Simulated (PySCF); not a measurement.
Geometries of 2 isomers of C7H6O3, from PBE0-D3(BJ)/def2-SVP geometry optimisation, gas phase in PySCF 2.14.0. One conformer each, no zero-point energy, no frequencies.

Question: Which is lower in electronic energy at this level?
A.
```xyz
16
angstrom
O      3.048   -0.909   -1.203
C      3.135   -0.489   -0.087
O      2.152   -0.037    0.696
C      0.813    0.023    0.351
C      0.273   -0.340   -0.882
C     -1.102   -0.220   -1.081
C     -1.940    0.255   -0.070
O     -3.274    0.383   -0.220
C     -1.383    0.618    1.162
C     -0.017    0.501    1.368
H      4.083   -0.411    0.484
H      0.915   -0.713   -1.676
H     -1.527   -0.506   -2.048
H     -3.526    0.089   -1.102
H     -2.041    0.988    1.950
H      0.433    0.778    2.323
```
B.
```xyz
16
angstrom
O      2.459   -1.598   -0.538
C      2.065   -0.460   -0.585
O      2.842    0.551   -0.994
C      0.695   -0.028   -0.204
C      0.279    1.302   -0.300
C     -1.024    1.630    0.073
C     -1.900    0.655    0.536
C     -1.479   -0.678    0.632
O     -2.366   -1.586    1.086
C     -0.179   -1.015    0.260
H      3.699    0.158   -1.218
H      0.970    2.062   -0.664
H     -1.365    2.666    0.001
H     -2.922    0.901    0.830
H     -1.950   -2.455    1.106
H      0.185   -2.045    0.320
```

Answer: B. That is `O=C(O)c1cccc(O)c1` (3-hydroxybenzoic acid), 19.3 kcal/mol below the other.

```csv
SMILES,atoms numbered as above,E (Eh),relative (kcal/mol),relative (kJ/mol),dipole (D)
O=C(O)c1cccc(O)c1,[O:1]=[C:2]([OH:3])[c:4]1[cH:5][cH:6][cH:7][c:8]([OH:9])[cH:10]1,-495.15522,0.0,0.0,0.56
O=COc1ccc(O)cc1,[O:1]=[CH:2][O:3][c:4]1[cH:5][cH:6][c:7]([OH:8])[cH:9][cH:10]1,-495.12444,19.3,80.8,1.03
```

Run times: of two timed runs behind this (PBE0-D3(BJ)/def2-SVP geometry optimisation; inputs of 16 atoms), the shorter needed 2.5 min of wall time and the longer 3.4 min, on one thread of Arm Neoverse V1 (where recorded). Some hosts were shared, so the times are rough.
